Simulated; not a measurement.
Program: an electronic-structure code. Geometries: PBE0-D4/def2-TZVP. ΔE: electronic, gas phase. CCSD(T)/CBS adds triple-zeta CCSD(T) − MP2 to the extrapolated MP2 energy (def2 sets, frozen cores). This one scheme is used for every species. Functionals use def2-TZVPP. One conformer a species, not always the lowest.

`CBCBO` + CH₃OH → `COBO` + `CBC`  (ligand exchange at a B–C bond)

| level | ΔE (kJ/mol) |
| --- | --- |
| ωB97M-V | -125.3 |
| PBE | -120.4 |
| PBE0 | -122.3 |
| HF/def2-QZVPP | -140.7 |

Question: What does CCSD(T)/CBS give? (Estimate.)

Answer: The calculation gave: -122.9 kJ/mol. The listed levels differ from it by -2.4, 2.5, 0.6, -17.8 kJ/mol.

Largest T1 diagnostic among the species: 0.013.

In def2-TZVPP, CCSD(T) changes the Hartree–Fock value by +16.0 kJ/mol (the triples alone add +1.7 kJ/mol) and MP2 changes it by +16.2 kJ/mol.

CCSD(T)/CBS has its own doubt, a few kJ/mol and more with outer-core shells, so smaller differences from it don't rank the levels.

Wall times of runs on species here (6 to 13 atoms): PBE0-D4/def2-TZVPP single point (4 runs), 1.2 to 3 s each on 2 to 4 threads; CCSD(T)/def2-QZVPP single point, 87 s on 2 threads. The processor was Arm Neoverse V1 (where recorded). Some hosts were shared, and the program was a development build.
